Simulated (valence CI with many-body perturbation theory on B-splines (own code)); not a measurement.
# Forbidden lines of Fr XVI

Method: valence CI with perturbative core correlation (CI+MBPT): four valence electrons over a frozen Dirac-Fock core [Xe] 4f14, a basis of 9 s, 9 p, 10 d, 8 f, 5 g, 3 h, 1 i functions for each j, with the one-electron correlation potential Σ1 (screened to all orders), the two-electron term Σ2, the three-electron term Σ3, Breit, model QED; selected single and double excitations, second order for the rest (own B-spline code, finite nucleus).

No measured spectrum was set against this ion. As an estimate, terms of the open shell hold to 2 to 4 % of their energy, and close levels can change places. The list stops below the first excitations out of the core. Only levels of the ground parity were solved; by the run's estimate the other parity begins above the list, which can be wrong where configurations are misplaced.

Lines 51 to 100 of 120 in falling wavelength, among levels below 509990 cm⁻¹, chosen from the decays that carry over 1 % of a level's rate. Wavelengths and rates use the calculated energies, so an error of 2000 cm⁻¹ moves a line at 1849 Å by 3.7 % and its rate by three times that or more. Electric multipoles are in the length gauge, E1 and E2 with the static RPA response of the core. S is in atomic units (e²a₀⁴ for E2 and M2, e²a₀⁶ for E3), for M1 in squared Bohr magnetons. Weak lines are less certain than strong ones. Lines between different terms over intervals too small for the method are left out, as are lines whose strength nearly cancels. The highest levels of a list are the least certain.

Levels are named by their leading jj configuration (3d3/2^4 stands for four electrons in 3d with j = 3/2), which in mixed levels can hold well under half, so a name can repeat and another be missing. Letters in brackets count levels of one name in rising energy.

| λ vac (Å) | Upper | Lower | Type | A (s⁻¹) | S (a.u.) |
| --- | --- | --- | --- | --- | --- |
| 1849 | (5d3/2^2 5d5/2^2) J=4 [b] | (5d3/2^3 5d5/2) J=3 | M1 | 3.53e+02 | 7.44e-01 |
| 1843 | (5d3/2^2 5d5/2^2) J=3 [b] | (5d3/2^3 5d5/2) J=3 | M1 | 1.87e+02 | 3.04e-01 |
| 1829 | (5d3/2 5d5/2^3) J=2 [a] | (5d3/2^2 5d5/2^2) J=3 [b] | M1 | 1.30e+03 | 1.48e+00 |
| 1829 | (5d3/2^3 5d5/2) J=2 | (5d3/2^4) J=0 | E2 | 2.18e+00 | 1.99e-01 |
| 1817 | (5d3/2 5d5/2^3) J=3 [c] | (5d3/2^2 5d5/2^2) J=4 [c] | M1 | 9.33e+02 | 1.45e+00 |
| 1814 | (5d3/2 5d5/2^3) J=3 [a] | (5d3/2^2 5d5/2^2) J=2 [a] | M1 | 2.79e+03 | 4.33e+00 |
| 1806 | (5d3/2 5d5/2^3) J=4 [a] | (5d3/2^2 5d5/2^2) J=3 [a] | M1 | 1.07e+03 | 2.11e+00 |
| 1805 | (5d3/2^2 5d5/2^2) J=2 [b] | (5d3/2^3 5d5/2) J=3 | M1 | 6.92e+00 | 7.55e-03 |
| 1782 | (5d3/2 5d5/2^3) J=6 | (5d3/2^2 5d5/2^2) J=5 | M1 | 1.29e+03 | 3.52e+00 |
| 1781 | (5d3/2 5d5/2^3) J=3 [b] | (5d3/2^2 5d5/2^2) J=2 [b] | M1 | 6.26e+02 | 9.18e-01 |
| 1757 | (5d3/2^2 5d5/2^2) J=2 [a] | (5d3/2^3 5d5/2) J=1 | M1 | 2.65e+03 | 2.67e+00 |
| 1745 | (5d3/2 5d5/2^3) J=3 [b] | (5d3/2^2 5d5/2^2) J=3 [b] | M1 | 1.27e+03 | 1.76e+00 |
| 1744 | (5d3/2 5d5/2^3) J=3 [c] | (5d3/2^2 5d5/2^2) J=2 [c] | M1 | 8.07e+02 | 1.11e+00 |
| 1744 | (5d3/2 5d5/2^3) J=1 [b] | (5d3/2^2 5d5/2^2) J=2 [c] | M1 | 1.13e+03 | 6.67e-01 |
| 1741 | (5d3/2 5d5/2^3) J=3 [b] | (5d3/2^2 5d5/2^2) J=4 [b] | M1 | 4.46e+02 | 6.11e-01 |
| 1725 | (5d3/2 5d5/2^3) J=4 [a] | (5d3/2^2 5d5/2^2) J=4 [a] | M1 | 2.46e+03 | 4.21e+00 |
| 1715 | (5d3/2^2 5d5/2^2) J=4 [b] | (5d3/2^3 5d5/2) J=4 | M1 | 2.14e+01 | 3.60e-02 |
| 1713 | (5d3/2 5d5/2^3) J=4 [b] | (5d3/2^2 5d5/2^2) J=4 [c] | M1 | 1.25e+03 | 2.10e+00 |
| 1710 | (5d3/2^2 5d5/2^2) J=3 [b] | (5d3/2^3 5d5/2) J=4 | M1 | 1.18e+03 | 1.54e+00 |
| 1709 | (5d3/2^2 5d5/2^2) J=2 [d] | (5d3/2^2 5d5/2^2) J=3 [a] | M1 | 1.26e+01 | 1.17e-02 |
| 1695 | (5d3/2 5d5/2^3) J=0 | (5d3/2^2 5d5/2^2) J=1 | M1 | 2.48e+03 | 4.48e-01 |
| 1651 | (5d3/2^2 5d5/2^2) J=2 [d] | (5d3/2^2 5d5/2^2) J=2 [a] | M1 | 1.61e+01 | 1.34e-02 |
| 1649 | (5d3/2^2 5d5/2^2) J=3 [b] | (5d3/2^3 5d5/2) J=2 | M1 | 6.85e+01 | 7.98e-02 |
| 1618 | (5d3/2^2 5d5/2^2) J=2 [b] | (5d3/2^3 5d5/2) J=2 | M1 | 3.34e+02 | 2.62e-01 |
| 1604 | (5d3/2 5d5/2^3) J=1 [a] | (5d3/2^2 5d5/2^2) J=2 [a] | M1 | 2.55e+03 | 1.17e+00 |
| 1597 | (5d3/2 5d5/2^3) J=2 [a] | (5d3/2^2 5d5/2^2) J=1 | M1 | 8.17e+02 | 6.17e-01 |
| 1569 | (5d3/2 5d5/2^3) J=5 | (5d3/2^2 5d5/2^2) J=4 [a] | M1 | 3.85e+02 | 6.07e-01 |
| 1552 | (5d3/2 5d5/2^3) J=2 [b] | (5d3/2^2 5d5/2^2) J=2 [c] | M1 | 1.14e+03 | 7.88e-01 |
| 1495 | (5d3/2 5d5/2^3) J=1 [a] | (5d3/2^2 5d5/2^2) J=0 [a] | M1 | 2.72e+03 | 1.01e+00 |
| 1360 | (5d3/2^2 5d5/2^2) J=2 [c] | (5d3/2^3 5d5/2) J=3 | M1 | 2.88e+03 | 1.34e+00 |
| 1358 | (5d3/2 5d5/2^3) J=2 [a] | (5d3/2^2 5d5/2^2) J=3 [a] | M1 | 1.47e+03 | 6.81e-01 |
| 1325 | (5d3/2 5d5/2^3) J=1 [b] | (5d3/2^2 5d5/2^2) J=2 [b] | M1 | 1.17e+02 | 3.01e-02 |
| 1319 | (5d3/2^2 5d5/2^2) J=4 [c] | (5d3/2^3 5d5/2) J=3 | M1 | 7.98e+02 | 6.10e-01 |
| 1311 | (5d3/2 5d5/2^3) J=3 [b] | (5d3/2^2 5d5/2^2) J=3 [a] | M1 | 4.32e+02 | 2.53e-01 |
| 1302 | (5d3/2 5d5/2^3) J=3 [c] | (5d3/2^2 5d5/2^2) J=4 [b] | M1 | 1.18e+02 | 6.76e-02 |
| 1277 | (5d3/2 5d5/2^3) J=3 [b] | (5d3/2^2 5d5/2^2) J=2 [a] | M1 | 8.09e+01 | 4.37e-02 |
| 1268 | (5d3/2 5d5/2^3) J=3 [b] | (5d3/2^2 5d5/2^2) J=4 [a] | M1 | 5.28e+02 | 2.80e-01 |
| 1264 | (5d3/2^2 5d5/2^2) J=2 [b] | (5d3/2^3 5d5/2) J=1 | M1 | 1.70e+02 | 6.36e-02 |
| 1251 | (5d3/2^2 5d5/2^2) J=2 [c] | (5d3/2^3 5d5/2) J=2 | M1 | 7.20e+02 | 2.62e-01 |
| 1250 | (5d3/2 5d5/2^3) J=4 [b] | (5d3/2^2 5d5/2^2) J=3 [b] | M1 | 9.93e+02 | 6.47e-01 |
| 1194 | (5d3/2 5d5/2^3) J=2 [b] | (5d3/2^2 5d5/2^2) J=3 [b] | M1 | 3.91e+02 | 1.23e-01 |
| 1194 | (5d3/2^2 5d5/2^2) J=0 [b] | (5d3/2^2 5d5/2^2) J=1 | M1 | 1.19e+03 | 7.49e-02 |
| 1182 | (5d3/2 5d5/2^3) J=1 [b] | (5d3/2^2 5d5/2^2) J=1 | M1 | 5.73e+02 | 1.05e-01 |
| 1132 | (5d3/2 5d5/2^3) J=3 [a] | (5d3/2^3 5d5/2) J=3 | M1 | 7.89e+01 | 2.97e-02 |
| 1103 | (5d3/2 5d5/2^3) J=4 [a] | (5d3/2^3 5d5/2) J=3 | M1 | 7.70e+01 | 3.45e-02 |
| 1091 | (5d3/2 5d5/2^3) J=4 [b] | (5d3/2^2 5d5/2^2) J=5 | M1 | 1.54e+03 | 6.66e-01 |
| 1091 | (5d3/2 5d5/2^3) J=2 [b] | (5d3/2^2 5d5/2^2) J=1 | M1 | 6.28e+02 | 1.51e-01 |
| 1066 | (5d3/2^2 5d5/2^2) J=2 [d] | (5d3/2^3 5d5/2) J=3 | E2 | 1.98e+01 | 1.22e-01 |
| 1066 | (5d3/2^2 5d5/2^2) J=2 [d] | (5d3/2^3 5d5/2) J=3 | M1 | 1.23e+01 | 2.77e-03 |
| 1056 | (5d3/2 5d5/2^3) J=3 [a] | (5d3/2^3 5d5/2) J=2 | M1 | 3.34e+02 | 1.02e-01 |

Run time: the calculation behind this took 3.1 min (wall time) on one thread of Intel Xeon Platinum 8488C (Sapphire Rapids). The host was shared with other jobs, which can slow a run.
